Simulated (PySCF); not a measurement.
CH₃OS, charge -1, triplet, geometry from GFN2-xTB of the parent state (a state made from the parent by changing its charge; the spin is typed, not shown lowest) (a gas-phase anion, which may not be bound at this level); SVWN5/STO-3G in PySCF.

Input for PySCF:
```python
from pyscf import gto, scf, dft

mol = gto.M(
    atom='''
C    -1.428612    0.330961    0.086486
S     0.217710   -0.492669   -0.169667
O     1.290266    0.557391    0.224898
H    -1.540656    0.620627    1.130924
H    -2.188464   -0.397162   -0.187455
H    -1.504687    1.214335   -0.546896
''',
    basis='sto-3g',
    charge=-1,
    spin=2,
    verbose=4,
)

mf = dft.ROKS(mol)
mf.xc = 'lda,vwn'
mf.kernel()
```

The log (banner, timings and long lists left out):

```
PySCF version 2.14.0

[INPUT] verbose = 4
[INPUT] num. atoms = 6
[INPUT] num. electrons = 34
[INPUT] charge = -1
[INPUT] spin (= nelec alpha-beta = 2S) = 2
[INPUT] symmetry False subgroup None
[INPUT] Mole.unit = angstrom
[INPUT] Symbol           X                Y                Z      unit          X                Y                Z       unit  Magmom
[INPUT]  1 C     -1.428612000000   0.330961000000   0.086486000000 AA   -2.699685418267   0.625425647912   0.163434853609 Bohr   0.0
[INPUT]  2 S      0.217710000000  -0.492669000000  -0.169667000000 AA    0.411412274579  -0.931009480063  -0.320624162377 Bohr   0.0
[INPUT]  3 O      1.290266000000   0.557391000000   0.224898000000 AA    2.438249367838   1.053316334297   0.424995625962 Bohr   0.0
[INPUT]  4 H     -1.540656000000   0.620627000000   1.130924000000 AA   -2.911417892168   1.172815055510   2.137136627698 Bohr   0.0
[INPUT]  5 H     -2.188464000000  -0.397162000000  -0.187455000000 AA   -4.135597593470  -0.750527407085  -0.354238610680 Bohr   0.0
[INPUT]  6 H     -1.504687000000   1.214335000000  -0.546896000000 AA   -2.843446333193   2.294760573474  -1.033483658620 Bohr   0.0

nuclear repulsion = 104.341570374041
number of shells = 14
number of NR pGTOs = 66
number of NR cGTOs = 22
basis = sto-3g
ecp = {}

******** <class 'pyscf.dft.roks.ROKS'> ********
method = ROKS
initial guess = minao
damping factor = 0
level_shift factor = 0
DIIS = <class 'pyscf.scf.diis.CDIIS'>
diis_start_cycle = 1
diis_space = 8
diis_damp = 0
SCF conv_tol = 1e-09
SCF conv_tol_grad = None
SCF max_cycles = 50
direct_scf = True
direct_scf_tol = 1e-13
num. doubly occ = 16  num. singly occ = 2
XC library pyscf.dft.libxc version 7.1.2
    S. Lehtola, C. Steigemann, M. J. T. Oliveira, and M. A. L. Marques,  SoftwareX 7, 1–5 (2018)
XC functionals = lda,vwn
    P. A. M. Dirac,  Math. Proc. Cambridge Philos. Soc. 26, 376 (1930)
    F. Bloch,  Z. Phys. 57, 545 (1929)
    S. H. Vosko, L. Wilk, and M. Nusair,  Can. J. Phys. 58, 1200 (1980)
radial grids:
    Treutler-Ahlrichs [JCP 102, 346 (1995); DOI:10.1063/1.469408] (M4) radial grids

becke partition: Becke, JCP 88, 2547 (1988); DOI:10.1063/1.454033
pruning grids: <function nwchem_prune>
grids dens level: 3
symmetrized grids: False
atomic radii adjust function: <function treutler_atomic_radii_adjust>
small_rho_cutoff = 0
Set gradient conv threshold to 3.16228e-05
tot grids = 76504
init E= -505.004122545504
  HOMO = 0.0828633440895722  LUMO = 0.10612635192395  gap/eV = 0.63302
cycle= 1 E= -504.452405891727  delta_E= 0.552  |g|= 0.593  |ddm|= 2.82
  HOMO = 0.631558582825268  LUMO = 0.732037473156442  gap/eV = 2.73417
cycle= 2 E= -504.004246156532  delta_E= 0.448  |g|= 1.07  |ddm|= 2.08
  HOMO = 0.604744879850474  LUMO = 0.632860495458417  gap/eV = 0.76506
cycle= 3 E= -504.337219357647  delta_E= -0.333  |g|= 0.685  |ddm|= 3.29

WARN: HOMO 0.719625415715743 >= LUMO 0.374521053485283

cycle= 4 E= -503.767526899848  delta_E= 0.57  |g|= 0.775  |ddm|= 4.29

WARN: HOMO 0.604607082408637 >= LUMO 0.572965724612932

cycle= 5 E= -504.485984057769  delta_E= -0.718  |g|= 0.412  |ddm|= 4.29
  HOMO = 0.572912464157273  LUMO = 0.600599570396515  gap/eV = 0.75340
cycle= 6 E= -504.613090146572  delta_E= -0.127  |g|= 0.169  |ddm|= 3.12
  HOMO = 0.580148207177262  LUMO = 0.6030427595372  gap/eV = 0.62299
cycle= 7 E= -504.622734471466  delta_E= -0.00964  |g|= 0.0851  |ddm|= 0.407
  HOMO = 0.586301349438386  LUMO = 0.605821706982664  gap/eV = 0.53118
cycle= 8 E= -504.625026775238  delta_E= -0.00229  |g|= 0.0276  |ddm|= 0.735
  HOMO = 0.584097878370365  LUMO = 0.604850234223116  gap/eV = 0.56470
cycle= 9 E= -504.626448956792  delta_E= -0.00142  |g|= 0.0121  |ddm|= 0.554
  HOMO = 0.583736471774943  LUMO = 0.603310691276776  gap/eV = 0.53264
cycle= 10 E= -504.626557408088  delta_E= -0.000108  |g|= 0.0027  |ddm|= 0.0944
  HOMO = 0.583766764069243  LUMO = 0.602976933435484  gap/eV = 0.52274
cycle= 11 E= -504.626561438483  delta_E= -4.03e-06  |g|= 0.00204  |ddm|= 0.0176
  HOMO = 0.583901992533893  LUMO = 0.602371110726526  gap/eV = 0.50257
cycle= 12 E= -504.626563878278  delta_E= -2.44e-06  |g|= 0.000141  |ddm|= 0.00375
  HOMO = 0.583883767455697  LUMO = 0.60234978899334  gap/eV = 0.50249
cycle= 13 E= -504.626563938235  delta_E= -6e-08  |g|= 6.47e-05  |ddm|= 0.00367
  HOMO = 0.583879497806151  LUMO = 0.602364541516856  gap/eV = 0.50300
cycle= 14 E= -504.626563940841  delta_E= -2.61e-09  |g|= 5.97e-06  |ddm|= 0.000286
  HOMO = 0.583879321740019  LUMO = 0.602365895026877  gap/eV = 0.50305
cycle= 15 E= -504.626563940874  delta_E= -3.35e-11  |g|= 9.62e-07  |ddm|= 7.38e-05
  HOMO = 0.583879317850783  LUMO = 0.602365586768555  gap/eV = 0.50304
Extra cycle  E= -504.626563940869  delta_E= 5.57e-12  |g|= 2.69e-06  |ddm|= 3.97e-05
converged SCF energy = -504.626563940869
```
